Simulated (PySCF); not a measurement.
Which level of theory gave which numbers?

Compound: GaMe2(malonaldehydate), C5H9GaO2.
Bonds: Ga1–C2, Ga1–C6, Ga1–O10, Ga1–O14, O10–C11, C11–C12, C12–C13, C13–O14. Hydrogens: H3, H4, H5 on C2; H7, H8, H9 on C6; H15 on C11; H16 on C12; H17 on C13.

The closed-shell ground state was solved 3 times with PySCF (density fitting, gas phase), always in the pcSseg-1 (pcSseg-2 on Ga) basis (227 functions), with these functionals: B3LYP, PBE and PBE0. Geometry: PBE0-D3(BJ)/def2-SVP, one conformer, isolated molecule. Relativistic effects, spin–orbit coupling among them, are left out although an element past zinc is present.

| row | total energy (Eh) | HOMO (eV) | LUMO (eV) | dipole (D) |
| --- | --- | --- | --- | --- |
| P | -2270.6620 | -6.97 | -1.87 | 2.18 |
| Q | -2271.3807 | -6.75 | -2.08 | 2.19 |
| R | -2270.6169 | -5.85 | -2.77 | 1.93 |

Problem. Which functional belongs to which row?

Solution. P = PBE0, Q = B3LYP, R = PBE. By rising HOMO–LUMO gap: PBE (GGA) 3.08 eV; B3LYP (global hybrid, 20 % exact exchange) 4.67 eV; PBE0 (global hybrid, 25 % exact exchange) 5.10 eV. Total energies of different functionals aren't bounds to one another; each is stationary for its own functional.

Wall-clock times with 17 atoms in the input: B3LYP/pcSseg-1 Ga:pcSseg-2 NMR shielding, 1.8 min; PBE/pcSseg-1 Ga:pcSseg-2 NMR shielding, 2.5 min; PBE0/pcSseg-1 Ga:pcSseg-2 NMR shielding, 2.6 min. They ran on one thread of Intel Xeon at 2.5 GHz. The times give a sense of scale, and aren't a controlled comparison. The hosts were shared, so the times are rough.
